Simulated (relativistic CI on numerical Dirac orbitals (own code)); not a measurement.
**Sensitivity of the levels of Cf35+ to α and to the nuclear radius**

Method of calculation: Dirac-Coulomb-Breit CI, separate exchange-only KLI orbitals for each configuration, derivatives by finite differences, unscaled Slater integrals, QED left out (own radial code, finite nucleus).

Configurations in the expansion (outside the closed core [Kr] 4d10 4f14): 5s2 5p, 5s 5p2, 5s2 5d, 5p3, 5s 5p 5d, 5s2 5f, 5s 5p 5f, 5p 5d2. Levels of other configurations are missing.

With x = (α/α₀)² − 1 an excitation energy changes as ω = ω₀ + qx; K = 2q/ω₀ is the relative enhancement. Terms are leading LS components, so labels can repeat. The field-shift factor is F = δν/δ⟨r²⟩ for the transition from the lowest level.

Lowest level 5s2 5p 2P°_1/2.

| Level | ω₀ (cm⁻¹) | q (cm⁻¹) | F (GHz/fm²) |
| --- | --- | --- | --- |
| 5s 5p2 4P_1/2 | 659179 | 182700 | -6040 |
| 5s2 5p 2P°_3/2 | 883613 | 1.312e+06 | -1010 |
| 5s 5p2 4P_3/2 | 1457191 | 1.479e+06 | -6980 |
| 5s 5p2 2D_5/2 | 1511928 | 1.485e+06 | -6940 |
| 5s 5p2 2D_3/2 | 1585409 | 1.473e+06 | -6780 |
| 5s 5p2 2P_1/2 | 1596993 | 1.462e+06 | -6920 |
| 5s2 5d 2D_3/2 | 1942840 | 1.365e+06 | -1090 |
| 5s2 5d 2D_5/2 | 2094563 | 1.57e+06 | -1150 |
| 5p3 2P°_3/2 | 2232368 | 1.658e+06 | -12700 |
| 5s 5p2 4P_5/2 | 2380697 | 2.747e+06 | -7750 |
| 5s 5p 5d 4F°_3/2 | 2465291 | 1.539e+06 | -6990 |
| 5s 5p2 2S_1/2 | 2479018 | 2.778e+06 | -7910 |
| 5s 5p2 2P_3/2 | 2498810 | 2.758e+06 | -7810 |
| 5s 5p 5d 4F°_5/2 | 2513433 | 1.554e+06 | -6970 |
| 5s 5p 5d 4D°_1/2 | 2588167 | 1.54e+06 | -6950 |
| 5s 5p 5d 4D°_3/2 | 2594176 | 1.546e+06 | -7010 |
| 5s 5p 5d 4P°_5/2 | 2671748 | 1.703e+06 | -6940 |
| 5s 5p 5d 4F°_7/2 | 2709842 | 1.722e+06 | -6910 |
| 5s 5p 5d 2F°_5/2 | 2742160 | 1.721e+06 | -7020 |
| 5s 5p 5d 2D°_3/2 | 2752972 | 1.741e+06 | -7300 |
| 5p3 4S°_3/2 | 3095950 | 2.914e+06 | -13600 |
| 5p3 2D°_5/2 | 3102972 | 2.927e+06 | -13400 |
| 5p3 2P°_1/2 | 3143582 | 2.955e+06 | -13700 |

At this charge energies of transitions that change n are usually good to better than 1 %, and those within a shell (Δn = 0) to a few per cent.

(1) Which transition from the lowest level has the largest |K|?

Answers

(1) 5s2 5p 2P°_3/2 at 883613 cm⁻¹, K = 2.97.
